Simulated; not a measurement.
`C[Si](N)(O)S` + H₂ → `C[SiH](O)S` + NH₃  (hydrogenolysis of the Si–N bond)

Computed with an electronic-structure code on PBE0-D4/def2-TZVP structures; ΔE is electronic, products minus reactants. CCSD(T)/CBS adds triple-zeta CCSD(T) − MP2 to the extrapolated MP2 energy (def2 sets, frozen cores). This one scheme is used for every species. Functionals use def2-TZVPP. One conformer a species, not always the lowest.

CCSD(T)/CBS gives +42.4 kJ/mol.

Q: Another level gave +33.2 kJ/mol. Which?
A. HF/def2-TZVPP
B. BHLYP/def2-TZVPP
C. r2SCAN0/def2-TZVPP
D. MP2/def2-TZVPP

A: B. BHLYP 33.2, r2SCAN0 41.2, HF/def2-TZVPP 27.0, MP2/def2-TZVPP 46.1 kJ/mol.

Largest T1 diagnostic among the species: 0.011.

Leaving LDA and LC-ωPBE aside and taking each functional with its dispersion term where it has one, the values, not all of them listed here, spread over 7.4 kJ/mol, from B2PLYP to r2SCAN-D4. LDA lies +12.2 kJ/mol from PBE without D4. At CCSD(T), def2-SVP lies −14.8 kJ/mol from the extrapolated value and def2-TZVPP −2.8 kJ/mol. From BLYP to BHLYP (50 % exact exchange), in def2-TZVPP and without D4, ΔE moves by +4.7 kJ/mol.

CCSD(T)/CBS has its own doubt, a few kJ/mol and more with outer-core shells, so smaller differences from it don't rank the levels.

Wall times of runs on species here (2 to 12 atoms): PBE0-D4/def2-TZVPP single point (4 runs), 0.05 to 3.8 s each; PBE0-D4/def2-TZVP vibrational analysis (4 runs), 0.15 s to 2.5 min each. They ran on 2 to 4 threads of AMD EPYC 7R13 or Arm Neoverse V2 (where recorded). Some hosts were shared, and the program was a development build.
